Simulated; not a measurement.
`[NH2][GeH2][S]CF` + `BC` → `[NH2][GeH3]` + `CBSCF`  (redistribution)

Program: an electronic-structure code. Geometries: PBE0-D4/def2-TZVP. ΔE: electronic, gas phase. CCSD(T)/CBS is the MP2 limit (def2-TZVPP, def2-QZVPP) plus CCSD(T) − MP2 in def2-TZVPP, frozen cores. This one scheme is used for every species. DFT in def2-TZVPP. For Ge outer-core shells are correlated without core-valence functions, which leaves a few kJ/mol of doubt a bond. Scalar relativity is left out up to krypton. One conformer a species, not always the lowest.

Problem. Is it downhill or uphill in electronic energy at CCSD(T)/CBS, and by how much? (Best estimate.)

Solution. Computed: Downhill: ΔE = -40.2 kJ/mol.

Problem. What do these levels give: ωB97X-V, B2PLYP, r2SCAN, PBE0, CCSD(T)/def2-TZVPP, CCSD/CBS(def2)? (An estimate is asked.)

Solution. The program gave: ωB97X-V -39.5, B2PLYP -41.4, r2SCAN -44.0, PBE0 -45.6, CCSD(T)/def2-TZVPP -41.4, CCSD/CBS(def2) -39.0 kJ/mol.

Largest T1 diagnostic among the species: 0.013.

The D4 term adds +4.0 kJ/mol with B3LYP and +2.4 kJ/mol with PBE0; it sums over pairs of atoms, weighted by their polarisabilities, and B3LYP, whose exchange is more repulsive, gets the larger term. In def2-TZVPP, CCSD(T) changes the Hartree–Fock value by −7.9 kJ/mol (the triples alone add −1.2 kJ/mol) and MP2 changes it by −6.0 kJ/mol.

B3LYP here is the variant with VWN-RPA as its local correlation; programs differ in this.

Wall-clock times of runs on species here (7 to 11 atoms): PBE0-D4/def2-TZVPP single point (4 runs), 1.3 to 7.5 s each on 2 to 4 threads; PBE0-D4/def2-TZVP vibrational analysis (2 runs), 38 s each on 2 threads. They ran on AMD EPYC 7R13 or Arm Neoverse V1 (where recorded). Some hosts were shared with other jobs. The program was a development build.
